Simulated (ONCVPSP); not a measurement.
**Si (Z = 14) ONCV: all-electron and pseudo phase curves**

- Element: Si (Z = 14)
- Generator: ONCVPSP 4.0.1
- Type: optimised norm-conserving Vanderbilt (ONCV)
- Functional: PBE
- Relativity: non-relativistic
- Frozen core: [Ne]
- Valence charge: 4
- Reference configuration: 3s2 3p2
- Partial waves: 3s: rc 1.65 bohr, ncon 3, nbas 7, qcut 4.4 1/bohr, 2 projectors, debl 3.4 Ha; 3p: rc 1.60 bohr, ncon 4, nbas 7, qcut 6.1 1/bohr, 2 projectors, debl 1.5 Ha; d scattering state at 0.1 Ha: rc 1.45 bohr, ncon 5, nbas 7, qcut 6.7 1/bohr, 1 projector
- Local potential: polynomial inside 1.00 bohr (lpopt 5, dvloc0 3 Ha)
- Core correction: polynomial model core, fcfact 0.75

The phase is arctan(r·R′/R) of the radial function R(r), unwrapped; energies in Ha, scanned from -2 to 5 Ha. A pole is an energy at which the radial function vanishes at the test radius. The pseudo phase is shifted by a multiple of π to meet the all-electron one at the reference energy, and phase errors are pseudo minus all-electron; the curves can meet again beyond the range given. Levels narrower than the energy grid can be missing from the lists of poles.

Problem. For each channel, where are the poles, and over which energies does the pseudopotential scatter like the atom?

Solution.

| channel | radius (bohr) | reference energy (Ha) | poles, all-electron | poles, pseudo | unbroken range about the reference energy with phases within 0.05 rad | phase error 1 Ha above the reference energy (rad) |
| --- | --- | --- | --- | --- | --- | --- |
| s | 1.67 | -0.40 | 2.37 | 2.37 | below 4.6 | -0.001 |
| p | 1.63 | -0.15 | 3.07 | 2.96 | below 3.7 | -0.000 |
| d | 1.47 | 0.10 | 3.61 | 3.69 | the whole range | +0.002 |

Phases in the p channel:

```
E (Ha)  all-electron  pseudo
 -1.98         1.096   1.082
 -1.62         1.008   0.998
 -1.26         0.879   0.872
 -0.90         0.674   0.670
 -0.54         0.336   0.335
 -0.18        -0.157  -0.157
  0.18        -0.640  -0.640
  0.54        -0.966  -0.966
  0.90        -1.163  -1.163
  1.26        -1.289  -1.289
  1.62        -1.375  -1.375
  1.98        -1.439  -1.440
  2.34        -1.490  -1.493
  2.70        -1.532  -1.539
  3.06        -1.570  -1.583
  3.42        -1.605  -1.631
  3.78        -1.640  -1.694
  4.14        -1.677  -1.797
  4.50        -1.718  -2.051
  4.86        -1.768  -3.207
```

The ONCVPSP run behind this took 5.7 s on one thread (processor not recorded).
